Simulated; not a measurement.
Reactions of CH$_{3}$BCl$_{2}$O, SMILES `COB(Cl)Cl`.

Isolated molecules relaxed with PBE0-D4/def2-TZVP; ΔE leaves out vibrations. CBS: MP2 limit from def2 TZ/QZ plus the TZ coupled-cluster correction, frozen cores. This one scheme is used for every species, atoms too. Open shells (•) are unrestricted, without spin–orbit coupling. Spin–orbit coupling would lower the free atoms: a little for Cl. def2 core potentials past Kr. Bonds to Ge, Sn are less sure, by a few kJ/mol each and by 10 to 20 or more in all where they break to atoms, as the def2 sets lack core-valence functions. Scalar relativity is left out up to krypton. One conformer a species, not always the lowest.

```csv
reaction,HF/CBS(def2) (kcal/mol),CCSD(T)/CBS(def2) (kcal/mol)
`COB(Cl)Cl` + `[OH][SnH2][SH]` → `SB(Cl)Cl` + `C[O][SnH2][OH]`,30.7,26.8
`COB(Cl)Cl` + BH₃ → `BB(Cl)OC` + HCl,23.8,21.9
`COB(Cl)Cl` + H₂ → `COBCl` + HCl,8.3,13.5
`COB(Cl)Cl` → `CO[B]Cl`• + Cl•,90.6,122.4
`COB(Cl)Cl` + NH₃ → `NB(Cl)Cl` + CH₃OH,2.5,3.2
`COB(Cl)Cl` + `C[O][Ge][OH]` → `C[O][Ge][O]C` + `OB(Cl)Cl`,1.1,1.5
`COB(Cl)Cl` + H₂S → `COB(S)Cl` + HCl,5.0,3.2
`COB(Cl)Cl` + H–F → `COB(F)Cl` + HCl,-19.0,-12.9
`COB(Cl)Cl` + `N=C=O` → `O=C=NB(Cl)Cl` + CH₃OH,9.1,9.9
`COB(Cl)Cl` → `Cl[B]Cl`• + `C[O]`•,106.3,141.9
```

Largest T1 diagnostic: 0.019, for `C[O]`•.

Wall-clock times of runs on species here (2 to 11 atoms): PBE0-D4/def2-TZVP relaxation (24 runs), 0.15 s to 1.7 min each on 2 to 4 threads, plus one NVIDIA H100 GPU for 2 of the runs; PBE0-D4/def2-TZVP vibrational analysis (20 runs), 0.15 s to 2.6 min each on 2 to 4 threads. They ran on various AMD EPYC and Arm Neoverse processors (where recorded). Some hosts and some GPUs were shared, and the program was a development build.
